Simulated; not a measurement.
Two structures of C2H10OSi, closed shell, reached by relaxing down either side of one saddle point (PBE0-D4/def2-TZVP). Energies are electronic, without zero-point energy. Computed with an electronic-structure code (basis: def2-TZVPP and def2-QZVPP); correlated methods freeze the cores. Extrapolation: Hartree–Fock as exp(−7.88 √X), correlation as X^−2.97. First:

```xyz
14
angstrom
Si -0.8368 0.8209 0.5399
C -0.4255 -0.5651 -0.6484
C 0.1554 -0.0768 -1.9722
H -1.8482 1.7454 -0.0456
H 0.3746 1.6350 0.8516
H -1.3839 0.3027 1.8260
H 0.7937 -0.8595 2.8920
O 1.5275 -0.8522 2.2724
H 0.2771 -1.2300 -0.1370
H -1.3375 -1.1468 -0.8219
H -0.5391 0.5838 -2.4982
H 1.0829 0.4811 -1.8185
H 0.3836 -0.9113 -2.6399
H 1.7763 0.0728 2.1999
```

Second:

Si1  (-0.696, 1.314, 1.912)
C2  (-0.175, -1.420, -1.194)
C3  (0.752, -0.249, -1.467)
H4  (-1.813, 0.713, 1.131)
H5  (-0.401, 2.653, 1.329)
H6  (-1.099, 1.458, 3.330)
H7  (-0.391, -1.525, -0.129)
O8  (0.636, 0.345, 1.912)
H9  (0.264, -2.360, -1.536)
H10  (-1.130, -1.295, -1.710)
H11  (0.312, 0.700, -1.145)
H12  (1.717, -0.370, -0.963)
H13  (0.970, -0.149, -2.533)
H14  (1.054, 0.184, 1.064)
(Å)

Task: Which bonds change from the first to the second?

Result: C₂H₈Si (CC[SiH3]) + H₂O → SiH₄O ([OH][SiH3]) + C₂H₆ (CC); bonds formed: Si1–O8, C2–H7; bonds broken: Si1–C2, H7–O8.

Task: Give the saddle point's structure and its height above each. (An estimate is asked for; the value comes from the calculation.)

Result: By the calculation: 2.179 eV above the first and 3.123 eV above the second (CCSD(T) at an estimated basis limit (MP2 extrapolated from triple and quadruple zeta, plus CCSD(T) − MP2 in triple zeta)).
```xyz
14
angstrom
Si -0.6795 0.7789 1.0188
C -0.1630 -0.7997 -0.4265
C 0.4489 -0.2171 -1.6894
H -1.2506 1.4187 -0.2142
H -0.1699 2.0294 1.6803
H -1.8167 0.1981 1.7661
H 0.5439 -0.5937 0.7878
O 0.7145 -0.1753 1.8831
H 0.2635 -1.8010 -0.2408
H -1.2319 -1.0005 -0.5449
H -0.0058 0.7449 -1.9389
H 1.5243 -0.0520 -1.5749
H 0.3142 -0.8763 -2.5510
H 1.5081 0.3458 2.0445
```

T1 diagnostic: at most 0.011.

Labels in which every atom is bracketed show which atoms are joined, not bond orders.

For scale, one of the runs: CCSD(T)/def2-TZVPP, 275 basis functions, launched by `dft run in.yaml --threads 8 --pin off --events-out ev --progress --plain --max-ram 19148MiB`. The run took 100 s on 8 CPU threads of an Arm Neoverse V1 (shared host), with 7.6 GiB of host memory at its peak.
